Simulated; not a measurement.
Question: Neutral einsteinium: order these configurations by energy. Method: scalar-relativistic Kohn-Sham, PBE, spin-polarised, spherical densities, finite nucleus; Fermi nuclear charge, rms radius of each element as measured or else 0.836 A^(1/3) + 0.57 fm; computed with a radial shooting solver on a logarithmic mesh with Libxc functionals. Open shells are filled with parallel spins first. [Rn] 5f10 6d1 7s2; [Rn] 5f10 7s2 7p1; [Rn] 5f11 6d1 7s1; [Rn] 5f11 7s1 7p1; [Rn] 5f11 7s2.

Answer: From the lowest, in eV above it: [Rn] 5f11 7s2 0.000; [Rn] 5f11 6d1 7s1 2.716; [Rn] 5f11 7s1 7p1 2.768; [Rn] 5f10 6d1 7s2 4.294; [Rn] 5f10 7s2 7p1 5.480.

Cost: 5 timed runs behind this took 0.47 to 5.9 s of wall time each (median 0.49 s), on one thread (processor not recorded).
